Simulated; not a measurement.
Results of a calculation; reference values are marked as such.
Species: I2+. Configuration: [Kr] 4d10 5s2 5p2 6p1 (not the ground configuration). Code: a radial shooting solver on a logarithmic mesh with Libxc functionals. Model: scalar-relativistic Kohn-Sham, exchange-only LDA, spin-polarised, spherical densities, point nucleus; open shells are filled with parallel spins first (spin-orbit coupling, left out, can overturn this in heavy ions).

Radial electron density D(r) = 4 pi r^2 rho(r):

r (bohr)  D(r) (e/bohr)  spin D(r)
0.002396          8.417  -0.000117
0.003273          13.63  -0.000175
0.004471          21.34  -0.000229
0.00606           31.58  -0.000210
0.008279          44.42  0.0000898
0.01131           57.50    0.00121
0.01545           66.83    0.00436
0.02094           68.49     0.0115
0.02861           63.23     0.0256
0.03908           60.11     0.0466
0.05297           69.55     0.0632
0.07236           86.01     0.0524
0.09886           85.52    0.00688
0.1351            67.40   -0.00526
0.183             65.80     0.0796
0.2501            74.50      0.116
0.3416            51.46    0.00514
0.4667            25.54      0.127
0.6325            27.36      0.283
0.8641            23.66   -0.00347
1.18              10.89      0.276
1.613             4.752       1.20
2.186             2.354       1.18
2.986            0.7129      0.495
4.079            0.3385      0.324
5.529            0.2436      0.243
7.553           0.05480     0.0548
10.32          0.002549    0.00255

D(r) has 4 maxima, at r = 0.0190, 0.0842, 0.242, 0.696 bohr, and minima at 0.0370, 0.160, 0.510 bohr, inside which lie 1.97, 11.19, 28.95 electrons.

Run time: the calculation behind this took 0.25 s of wall time on one thread (processor not recorded).
